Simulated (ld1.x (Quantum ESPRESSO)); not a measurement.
uranium: ultrasoft pseudisation with PBE, fully relativistic reference atom.

ld1.x (Quantum ESPRESSO) 7.5 input, shortened:

```
&input
   title='U', zed=92., rel=2, dft='PBE', iswitch=3,
   config='[Rn] 5f3 6d1 7s0.5 7p0', rel_dist='average'
 /
 &inputp
   pseudotype=3, tm=.true., lloc=-1, rcloc=1.35,
   nlcc=.false.,
   which_augfun='PSQ', rmatch_augfun=1.20
 /
8
6S  1  0   2.00   0.00  2.25  2.40  0.0
7S  2  0   0.50   0.00  2.25  2.40  0.0
6P  2  1   6.00   0.00  2.30  2.40  0.0
7P  3  1   0.00   0.00  2.30  2.40  0.0
6D  3  2   1.00   0.00  2.25  3.05  0.0
6D  3  2   0.00   0.15  2.25  3.05  0.0
5F  4  3   3.00   0.00  1.45  1.80  0.0
5F  4  3   0.00  -0.20  1.45  1.80  0.0
 &test
   configts(1)='5f3 6s2 6p6 6d1 7s0.5 7p0'
 /
```

Open shells are filled in proportion to 2j + 1 (rel_dist='average').

All-electron outer shells of the reference configuration (PBE, scalar-relativistic, ld1.x):

| shell | level (eV) | outermost node (bohr) | outermost maximum (bohr) |
| --- | --- | --- | --- |
| 5p | -216.67 | 0.41 | 0.71 |
| 5d | -108.43 | 0.43 | 0.80 |
| 6s | -57.34 | 0.78 | 1.35 |
| 6p | -32.70 | 0.89 | 1.61 |
| 5f | -12.75 | 0.44 | 1.05 |
| 7s | -12.03 | 1.74 | 3.25 |
| 6d | -10.94 | 1.07 | 2.32 |
| 7p | -7.67 | 2.17 | 4.28 |

Question: Is the overlap operator S = 1 + Σ q|β⟩⟨β| positive definite (Bessel basis up to 400 Ry)?

Answer: No: its lowest eigenvalue is -2.445, in the p3/2 channel, so the generalised eigenproblem breaks down once the basis is large enough.

Its largest configuration-test error is -7.9 meV (5f3 6s2 6p6 6d0 7s0 7p0). Test run stopped at test 5 of 7 (negative rho), 2 before it not solved. Not counted: 5f3 6s2 6p6 6d1 7s2 7p0 (pseudo-atom not self-consistent, printed error -45.5 eV); 5f3 6s2 6p6 6d1 7s1 7p0 (pseudo-atom not self-consistent, printed error +164 meV).

An occupied level of the Bessel-basis test differs from the generator's by 0.07 Ry, so cutoffs and ghosts were not judged. Its overlap operator is not positive definite in a basis up to 400 Ry (lowest eigenvalue s -0.01, p1/2 -0.05, p3/2 -2.44, d5/2 -0.70), so the file is unfit for use: the generalised eigenproblem breaks down once the basis is large enough, and its test numbers describe a broken file.

Run time: the run behind this took 8.1 s on one thread (processor not recorded).
